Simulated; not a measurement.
Fm83+, 17 electrons, occupied as [Ne] 3s2 3p4.75 3d0.25 (fractional occupations, a model configuration). Method: scalar-relativistic Kohn-Sham, SOGGA, spin-polarised, spherical densities, finite nucleus; open shells are filled with parallel spins first (spin-orbit coupling, left out, can overturn this in heavy ions); Fermi nuclear charge, rms radius 5.89 fm (estimated from 0.836 A^(1/3) + 0.57 fm); computed with a radial shooting solver on a logarithmic mesh with Libxc functionals.

Unscreened Slater integrals over Kohn-Sham orbitals (cm^-1). They are taken over the spin-up orbitals.

F0(3d,3d): 1744500
F2(3d,3d): 905650
F4(3d,3d): 586910
F0(3d,3p): 1623900
F2(3d,3p): 777230
G1(3d,3p): 820580
G3(3d,3p): 553180
F0(3d,3s): 1650600
G2(3d,3s): 689040
F0(3d,2p): 2198900
F2(3d,2p): 676030
G1(3d,2p): 645560
G3(3d,2p): 371580
F0(3p,3p): 1557900
F2(3p,3p): 771760
F0(3p,3s): 1576000
G1(3p,3s): 1023700
F0(3p,2p): 2066800
F2(3p,2p): 537120
G0(3p,2p): 219850
G2(3p,2p): 243020
F0(3s,3s): 1598800
F0(3s,2p): 2080800
G1(3s,2p): 226060
F0(2p,2p): 4204900
F2(2p,2p): 1968200

Derived for the open shells (J is the average intra-shell exchange parameter used in DFT+U). 3p: J = F2/5 = 154400 cm^-1. 3d: Racah B = F2/49 - 5 F4/441 = 11830 cm^-1, C = 35 F4/441 = 46580 cm^-1, C/B = 3.94, F4/F2 = 0.648, J = (F2 + F4)/14 = 106600 cm^-1.

Cost: the calculation behind this took 0.17 s (wall time) on one thread (processor not recorded).
